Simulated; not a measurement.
GeHEt3 (C₆H₁₆Ge). Total charge 0; singlet. Geometry PBE-D4/def2-SVP, basis def2-TZVP.

| run | HOMO (eV) | LUMO (eV) |
| --- | --- | --- |
| A | -6.34 | 0.41 |
| B | -7.59 | 1.09 |
| C | -6.39 | 0.31 |
| D | -6.73 | 0.41 |
| E | -6.63 | 0.94 |
| F | -6.28 | 0.32 |

Another isomer (singlet) lies 0.50 eV lower at PBE0-D4/def2-TZVP; other spin states weren't run for this one.

The runs used B97M-V, BLYP, PBE, PBE0, r2SCAN, revPBE. Estimate which is which.

A revPBE (0 % exact exchange); B PBE0 (25 % exact exchange); C PBE (0 % exact exchange); D B97M-V (0 % exact exchange); E r2SCAN (0 % exact exchange); F BLYP (0 % exact exchange). Exact exchange lowers occupied and raises empty levels; among semilocal functionals meta-GGAs tend to open the gap a little, and such runs are hard to tell apart. The gap grows from 6.59 eV (BLYP) to 8.69 eV (PBE0).

Timing: 6 timed runs behind this (inputs of 23 atoms) needed 7.5 to 30 s of wall time each (median 10 s), on 4 threads of Arm Neoverse V1. The hosts were shared with other jobs. The program was a development build.
